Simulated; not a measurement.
MnCl tetracyanoporphyrin (C24H8ClMnN8), relaxed as a quintet with UKS r2SCAN-D4/def2-SVP, starting from the force-field geometry. Force threshold 0.03 eV/Å.

Single mean-field runs in def2-SVP are fitted with def2-universal-jkfit.

Start:

```xyz
42

N     4.3555   -0.0660    4.2646
C     3.5110   -0.0701    3.4791
C     2.4837   -0.0184    2.4617
C     2.8037    0.6033    1.2522
C     4.0264    1.1919    0.8901
C     3.9290    1.6968   -0.3943
C     2.6465    1.4160   -0.8950
N     1.9421    0.7382    0.1366
C     2.1319    1.7266   -2.1425
C     3.0036    2.4615   -3.0528
N     3.7543    3.0012   -3.7674
C     0.8547    1.4774   -2.6254
C     0.3312    1.8149   -3.8732
C    -0.9817    1.3367   -3.9622
C    -1.3194    0.7419   -2.7518
N    -0.1588    0.8022   -1.9163
C    -2.5414    0.1280   -2.3929
C    -3.5805    0.1639   -3.4113
N    -4.3923    0.1836   -4.2146
C    -2.8548   -0.4619   -1.1885
C    -4.0720   -1.0551   -0.8477
C    -3.9801   -1.5512    0.4647
C    -2.7082   -1.2947    0.9118
N    -1.9805   -0.6108   -0.0684
C    -2.1851   -1.6193    2.2023
C    -3.0828   -2.3325    3.0845
N    -3.7862   -2.8700    3.8209
C    -0.8978   -1.3468    2.6880
C    -0.3912   -1.6677    3.9416
C     0.9393   -1.2149    4.0246
C     1.2728   -0.5956    2.7893
N     0.1163   -0.6773    1.9600
H     4.9085    1.2723    1.5119
H     4.7174    2.2053   -0.9376
H     0.8643    2.3195   -4.6740
H    -1.6109    1.4831   -4.8159
H    -4.9458   -1.1292   -1.4781
H    -4.7908   -2.0542    0.9897
H    -0.8984   -2.1787    4.7333
H     1.6032   -1.3314    4.8748
Mn    0.1136   -0.3280   -0.1344
Cl    0.8500   -2.2908   -0.9376
```

**Question.** Estimate the energy that the relaxation releases and the steps that it takes.

**Answer.** 34.7 kcal/mol, in 8 steps; 81 s on 2 threads of AMD EPYC 7R13 on a shared host and a share (18 GiB) of an NVIDIA H100 80GB HBM3. No frequencies were taken in this run, so the end may be a saddle point.

**Question.** Does the start keep its bonding and symmetry?

**Answer.** By distances, no bond broke or formed. The bond that changes most is N8–Mn41, from 2.13 to 2.04 Å (atoms count from 1). Point group C4v at the start, C4v at the end, both within 0.05 Å.

**Question.** Predict the relaxed structure.

**Answer.** 
Cartesian coordinates in Å:
```
N 4.311 -0.086 4.215
C 3.473 -0.060 3.404
C 2.446 -0.021 2.413
C 2.747 0.595 1.189
C 4.019 1.194 0.883
C 3.923 1.680 -0.388
C 2.592 1.372 -0.843
N 1.880 0.722 0.133
C 2.102 1.710 -2.114
C 2.987 2.390 -3.004
N 3.708 2.950 -3.730
C 0.806 1.428 -2.574
C 0.321 1.793 -3.879
C -0.968 1.350 -3.950
C -1.253 0.720 -2.688
N -0.167 0.785 -1.852
C -2.486 0.131 -2.369
C -3.508 0.155 -3.365
N -4.345 0.180 -4.177
C -2.789 -0.480 -1.142
C -4.065 -1.069 -0.832
C -3.969 -1.555 0.440
C -2.635 -1.256 0.890
N -1.929 -0.589 -0.079
C -2.142 -1.599 2.159
C -3.022 -2.293 3.044
N -3.742 -2.854 3.769
C -0.849 -1.311 2.622
C -0.368 -1.666 3.931
C 0.921 -1.223 4.002
C 1.210 -0.603 2.736
N 0.118 -0.652 1.907
H 4.868 1.230 1.565
H 4.675 2.202 -0.978
H 0.904 2.322 -4.632
H -1.674 1.435 -4.775
H -4.916 -1.098 -1.512
H -4.723 -2.070 1.033
H -0.954 -2.186 4.687
H 1.624 -1.300 4.830
Mn 0.070 -0.191 -0.078
Cl 0.800 -2.178 -0.894
```
Bond lengths: 24 × C–C 1.36 to 1.44 Å; 12 × C–N 1.17 to 1.37 Å; 4 × Mn–N 2.04 Å; 1 × Cl–Mn 2.27 Å; 8 × C–H 1.09 Å.
